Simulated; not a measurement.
Reactions of CH5ClO2Si (`OC(O)[SiH2]Cl`).

Calculated with an electronic-structure code (gas phase, PBE0-D4/def2-TZVP geometries, no zero-point term in ΔE). CCSD(T)/CBS is the MP2 limit (def2-TZVPP, def2-QZVPP) plus CCSD(T) − MP2 in def2-TZVPP, frozen cores. This one scheme is used for every species. For Se outer-core shells are correlated without core-valence functions, which leaves a few kJ/mol of doubt a bond. Scalar relativity is left out up to krypton. Each species was taken in one conformer, which may not be the lowest.

Q: Order these by ΔE at CCSD(T)/CBS, lowest first. (Estimate.)
A. `OC(O)[SiH2]Cl` + H₂Se → `OC(O)[SeH]` + `[SiH3]Cl`
B. `OC(O)[SiH2]Cl` + `CO[SiH](F)S` → `CO[SiH](F)S[SiH2]Cl` + `OCO`
C. `OC(O)[SiH2]Cl` → `O[SiH](O)CCl`
D. `OC(O)[SiH2]Cl` + `OC(O)Cl` → `OC(O)(Cl)[SiH2]Cl` + `OCO`
E. `OC(O)[SiH2]Cl` + H₂O → `O[SiH2]C(O)O` + HCl
F. `OC(O)[SiH2]Cl` → `C[Si](O)(O)Cl`
G. `OC(O)[SiH2]Cl` → `OCO` + `[SiH]Cl`

A: F (-402.8 kJ/mol), C (-208.8 kJ/mol), B (-97.2 kJ/mol), D (-10.7 kJ/mol), E (+4.3 kJ/mol), A (+28.7 kJ/mol), G (+169.4 kJ/mol).

Largest T1 diagnostic: 0.013, for `[SiH]Cl`.

Wall times of runs on species here: PBE0-D4/def2-TZVP vibrational analysis (11 runs), 0.8 s to 4.2 min each. They ran on 2 to 4 threads of various AMD EPYC, Arm Neoverse and Intel Xeon processors (where recorded). Some shared hosts; development build.
